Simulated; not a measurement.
Cf6+, 92 electrons, occupied as [Rn] 5f6 (the NIST ground configuration). All-electron calculation, scalar-relativistic Kohn-Sham, PBEsol, spin-polarised, spherical densities, finite nucleus; open shells are filled with parallel spins first (spin-orbit coupling, left out, can overturn this in heavy ions); Fermi nuclear charge, rms radius 5.84 fm (estimated from 0.836 A^(1/3) + 0.57 fm). Program: a radial shooting solver on a logarithmic mesh with Libxc functionals.

X-ray form factor f0, the Fourier transform of the density (f0(0) = 92):

| sin(theta)/lambda (1/angstrom) | f0 (electrons) |
|---|---|
| 0.05 | 91.283 |
| 0.1 | 89.226 |
| 0.15 | 86.086 |
| 0.2 | 82.214 |
| 0.25 | 77.975 |
| 0.3 | 73.683 |
| 0.4 | 65.723 |
| 0.5 | 59.060 |
| 0.6 | 53.567 |
| 0.8 | 44.905 |
| 1 | 38.293 |
| 1.25 | 31.964 |
| 1.5 | 26.949 |
| 2 | 19.543 |

Time and hardware: the calculation behind this needed 0.31 s of wall time on one thread (processor not recorded).
